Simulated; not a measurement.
Question: Coulomb parameter of the 5f shell of the mendelevium ion Md3+ in the model configuration [Rn] 5f11 7p1, as a second difference U = [E(n + 1) + E(n - 1) - 2 E(n)] / (1)^2 with all orbitals relaxed. "Bare": the charge of the atom changes with n. "Screened": the 7p shell takes up the change at fixed total charge, which measures U(5f,5f) + U(7p,7p) - 2 U(5f,7p). Method: Dirac Kohn-Sham, PBE, spin-unpolarised, spherical densities, point nucleus; open shells are shared between the two j in proportion to 2j + 1; computed with a radial shooting solver on a logarithmic mesh with Libxc functionals. Estimate both.

Answer: U(bare) = 16.676 eV, U(screened by 7p) = 6.534 eV.

Run times: 5 timed runs behind this needed 0.21 to 0.23 s of wall time each (median 0.22 s), on one thread (processor not recorded).
